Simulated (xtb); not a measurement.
CdI (SMILES [Cd+][I]), charge +1, singlet, from a rough starting geometry (GFN-xTB shapes and energies of metal compounds can be far from the true ones).

The xtb input:
```
$ xtb mol.xyz --gfn 2 --chrg 1 --opt vtight --json

# file mol.xyz
2

Cd    -0.79420857    -0.65342285    -0.71946919
I      0.80388546     0.62727609     0.71158635
```

Question: What does this run give for the HOMO-LUMO gap, total energy at the end of the optimisation?

Answer: 
```
Item                                               Result
-------------------------------------------  ------------
HOMO-LUMO gap                                     2.16 eV
total energy at the end of the optimisation  -3.933823 Ha
```
